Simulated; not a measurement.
An input meant for the cluster Zn₂Se₂⁻ (charge -1, doublet).

```yaml
crystal:
  periodic: [false, false, false]
  atoms:
    - {symbol: Zn, position_ang: [-0.137338, 1.336727, -0.038208]}
    - {symbol: Zn, position_ang: [0.137065, -1.336526, 0.038052]}
    - {symbol: Se, position_ang: [1.978029, 0.204140, 0.030599]}
    - {symbol: Se, position_ang: [-0.087338, 1.386727, -0.038208]}
basis:
  gaussian: {orbitals: cc-pVTZ-DK}
total_charge: -1
magnetization: {spin_polarized: true, initial_magnetization: 1}
hamiltonian: {xc: {name: revPBE}}
scf: {omitted_lower_state_checks: [starts]}
```

```sh
$ dft run in.yaml --threads 4 --pin off --events-out ev --progress --plain --max-ram 4787MiB
```

It prints (some lines left out):

```
Functional definition: revPBE
1784 factors; their error is unknown
mean field evaluation 1: about -114379.0670 eV, gradient 1.1e3 eV
mean field evaluation 2: about -105628.5764 eV, gradient 1.4e3 eV
mean field evaluation 4: about -110942.9373 eV, gradient 1.2e3 eV
mean field evaluation 8: about -115347.8400 eV, gradient 3.5e1 eV
mean field evaluation 16: about -115363.0097 eV, gradient 2.1e0 eV
a density is far from that of the atoms, so the factors are made again for it
2085 factors; integrals over basis functions are off by at most 2.6e-4 eV
mean field evaluation 32: about -115363.1362 eV, gradient 3.1e-5 eV
mean field -115363.13620089 eV, -4239.5170594405 hartree, gradient 1.8e-5 eV, S^2 0.912713; 0 other end points of the search recorded, 0 dependent functions left out
reference -115363.13623567 eV, -4239.5170607187 hartree; 65, 64 occupied and 157, 158 virtual orbitals, 2085 factors
Total energy: -115363.13623567 eV, -4239.5170607187 hartree
Relativity: scalar
Checks for a lower state left out: starts
```

In this input one atom was put on top of another. The calculation finished and met its thresholds. The result belongs to that input, not to the species as meant.

DK, ANO-RCC and x2c sets are all-electron and run with scalar relativity unless a key says otherwise. The highest occupied level of an anion often lies above zero with these methods, and sets without diffuse functions describe the outer electron poorly. The charge -1 doublet is spin-contaminated (final ⟨S²⟩ up to 0.91, 0.75 for a pure state).

Cost: the run behind this (4 atoms in its input) took 22 s of wall time on 4 threads of Intel Xeon 6975P-C. The host was shared, and the program was a development build.
